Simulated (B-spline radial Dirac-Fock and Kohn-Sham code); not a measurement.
Electron momentum distribution of Fr⁴⁶⁺: Compton profiles

System: the Fr⁴⁶⁺ ion, configuration [Kr] 4d5.

Input file task.json (cfg lists n, l and occupation; rrms is the nuclear radius in fm):

```json
{"items": [{
  "Z": 87,
  "q": 46,
  "cfg": [[1, 0, 2], [2, 0, 2], [2, 1, 6], [3, 0, 2], [3, 1, 6], [3, 2, 10], [4, 0, 2], [4, 1, 6], [4, 2, 5]],
  "A": 223,
  "rrms": 5.6951,
  "do": ["scatter"],
  "s": [0.0, 0.05, 0.1, 0.15, 0.2, 0.25, 0.3, 0.35, 0.4, 0.45, 0.5, 0.6, 0.7, 0.8, 0.9, 1.0, 1.1, 1.2, 1.4, 1.6, 1.8, 2.0, 2.5, 3.0, 3.5, 4.0, 5.0, 6.0],
  "pz": [0, 0.1, 0.2, 0.3, 0.4, 0.5, 0.6, 0.8, 1.0, 1.2, 1.4, 1.6, 1.8, 2.0, 2.5, 3.0, 4.0, 5.0, 7.0, 10.0, 15.0, 20.0, 30.0, 40.0, 60.0, 100.0],
  "hv_scatter": [1000, 8047.8, 10000, 17479.3, 20000, 200000, 500000, 1000000]
}]}
```

Run with: `python xray_run.py task.json out`

The computed values come from a radial atomic solver: the impulse approximation on Dirac-Fock orbitals of the configuration average with a finite nucleus. pz is in atomic units of momentum; subshell profiles are per electron, for a selection of subshells; open shells are spread over both j values by their weights.

```
 pz   J total   J 3s1/2   J 4s1/2   J 4p1/2   J 4d5/2
  0     1.716    0.0621     0.110    0.0699    0.0552
0.5     1.712    0.0619     0.108    0.0699    0.0552
0.6     1.710    0.0617     0.107    0.0699    0.0552
0.8     1.704    0.0614     0.105    0.0699    0.0552
  1     1.698    0.0610     0.103    0.0699    0.0552
1.2     1.690    0.0605    0.0995    0.0698    0.0552
1.4     1.681    0.0599    0.0960    0.0696    0.0552
1.6     1.670    0.0592    0.0921    0.0694    0.0552
1.8     1.657    0.0585    0.0879    0.0691    0.0552
  2     1.643    0.0576    0.0834    0.0687    0.0552
2.5     1.602    0.0552    0.0716    0.0672    0.0550
  3     1.551    0.0524    0.0595    0.0647    0.0547
  4     1.427    0.0460    0.0383    0.0569    0.0531
  5     1.283    0.0389    0.0240    0.0459    0.0494
  7    0.9928    0.0253    0.0144    0.0230    0.0354
 10    0.6860    0.0113    0.0129   0.00741    0.0132
 15    0.4181   0.00504   0.00348   0.00575   0.00327
 20    0.2577   0.00478   0.00153   0.00249   0.00298
 30    0.1080   0.00190  0.000852  0.000395   0.00101
 40   0.05237  0.000403  0.000177  0.000357  0.000235
 60   0.01718  0.000156  4.76e-05  0.000139  1.59e-05
100  0.003892  7.55e-05  2.40e-05  1.57e-05    < 1e-6
```

J(0) = 1.716. The 4p3/2 subshell gives the largest part, 17 %.

Mean momentum ⟨p⟩ by subshell (a.u.): 1s1/2 100, 2s1/2 35.7, 2p1/2 46.6, 2p3/2 38.7, 3s1/2 18.1, 3p1/2 21.6, 3p3/2 19.3, 3d3/2 23.0, 3d5/2 22.3, 4s1/2 10.8, 4p1/2 12.1, 4p3/2 11.3, 4d3/2 12.8, 4d5/2 12.5.
